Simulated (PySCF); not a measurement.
Excitations are Tamm–Dancoff values on a coarser integration grid. The basis has no diffuse functions, so Rydberg states are missing or too high.

**ortho-carborane (charge 0, multiplicity 1)**

Computed with ωB97X-D3(BJ)/def2-SVP // B3LYP-D3(BJ)/def2-SVP run with PySCF 2.14.0.

```
Item                                                                              Result
------------------------------------------------  --------------------------------------
HOMO                                                                           -11.32 eV
dipole moment                                                                     4.44 D
LUMO                                                                             1.71 eV
HOMO–LUMO gap                                                                   13.03 eV
S1 excitation (TDA)                                                              7.84 eV
S1 oscillator strength                                                             0.000
T1 excitation (TDA)                                                              7.40 eV
S1–T1 gap (TDA)                                                                  0.44 eV
vertical ionisation energy (Delta-SCF)                                          10.96 eV
adiabatic ionisation energy (no zero-point term)                                10.40 eV
hole reorganisation energy (four-point)                                   28.33 kcal/mol
total energy                                                                -332.1804 Ha
cost                                              about 16 core-minutes (a rough figure)
```

```xyz
24

C     -0.7304     1.1490     0.6606
C      0.4867     1.3811    -0.3813
B     -0.5310    -1.5681     0.4143
B      1.0339    -0.9247     1.0017
B     -1.0300     0.8827    -1.0065
B      0.8657     0.8223     1.1947
B     -0.4991    -0.2426     1.5993
B      0.8085    -1.3126    -0.7323
B     -0.8616    -0.8644    -1.1992
B      0.5024     0.2074    -1.6032
B      1.6651     0.1704    -0.2532
B     -1.6617    -0.2056     0.2493
H     -1.1856     2.0453     1.0772
H      0.7560     2.4156    -0.5849
H     -0.9259    -2.6550     0.7246
H      1.7680    -1.5354     1.7232
H     -1.6840     1.6905    -1.5906
H      1.3678     1.5933     1.9530
H     -0.8963    -0.2352     2.7257
H      1.3946    -2.2125    -1.2617
H     -1.4823    -1.4319    -2.0507
H      0.8677     0.5328    -2.6928
H      2.8053     0.4711    -0.4429
H     -2.8340    -0.1735     0.4757
```
Charge 0, spin multiplicity 1.
